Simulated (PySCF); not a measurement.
The same groups moved round the core (silole methyl). Isolated molecules, 0 K electronic values unless said otherwise. Strings in code marks are SMILES.

The S1 excitation (TDA) from two functionals at the same geometries (PBE0-D3(BJ)/def2-TZVP), both in PySCF: PBE-D3(BJ)/def2-TZVP and PBE0-D3(BJ)/def2-TZVP. Excitations are Tamm–Dancoff values on a coarser integration grid. The basis has no diffuse functions, so Rydberg states are missing or too high.

```json
[
 {"species": "`CC1=CC=C[SiH2]1`", "PBE0-D3(BJ)/def2-TZVP (eV)": "4.54"},
 {"species": "`C1(=C[SiH2]C=C1)C`", "PBE0-D3(BJ)/def2-TZVP (eV)": "4.69"},
 {"species": "`C1=C[SiH](C=C1)C`", "PBE0-D3(BJ)/def2-TZVP (eV)": "4.68"}
]
```

Problem. What does PBE-D3(BJ)/def2-TZVP give for each?

Solution. 
- `CC1=CC=C[SiH2]1`: 4.37
- `C1(=C[SiH2]C=C1)C`: 4.49
- `C1=C[SiH](C=C1)C`: 4.51
Over these rows, drawn at random from the members with no instability flagged (it was tested for open shells, ions and some series alone), PBE minus PBE0-D3(BJ): mean -0.18 eV, from -0.20 eV to -0.17 eV.
